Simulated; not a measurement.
Task: Excited configurations of At I: one electron is placed in a higher orbital outside [Hg] 6p4. The ground configuration is [Hg] 6p5. Method: Dirac Kohn-Sham, LDA (Slater exchange, Perdew-Wang correlation), spin-unpolarised, spherical densities, point nucleus; open shells fill j = l - 1/2 first; computed with a radial shooting solver on a logarithmic mesh with Libxc functionals. Excitation = E - E(ground); binding = E(ion) - E, where the ion is the core of charge +1; n* = 1/sqrt(2 binding) in atomic units, and the quantum defect is n - n*.

outer orbital  excitation (eV)  binding (eV)     n*  quantum defect  eigenvalue (eV)  <r> (bohr)
5f5/2                    8.731         0.917  3.851           1.149           -0.437       17.26
6d3/2                    7.570         2.078  2.559           3.441           -0.682       7.240
6f5/2                    9.011         0.638  4.620           1.380           -0.369       29.05
7s1/2                    5.836         3.813  1.889           5.111           -2.138       5.868
7d3/2                    8.421         1.227  3.330           3.670           -0.663       15.11
7f5/2                    9.185         0.463  5.419           1.581           -0.290       43.41

Estimate the row for 7p1/2.

Result: excitation (eV) 7.169; binding (eV) 2.480; n* 2.342; quantum defect 4.658; eigenvalue (eV) -1.305; <r> (bohr) 7.851. The Delta-SCF ionisation energy is 9.648 eV (NIST Atomic Spectra Database: 9.318 eV, measured). Self-interaction in the functional shifts the binding energies and quantum defects, so they are the method's values and not measured ones. Spin polarisation and multiplet splitting are left out, so open shells lie too high by an amount that depends on their filling.

Beside tabulated values, note that spin-unpolarised runs miss the spin-polarisation part of the exchange energy of open shells.

Timing: 9 timed runs behind this needed 0.16 to 0.24 s of wall time each (median 0.19 s), on one thread (processor not recorded).
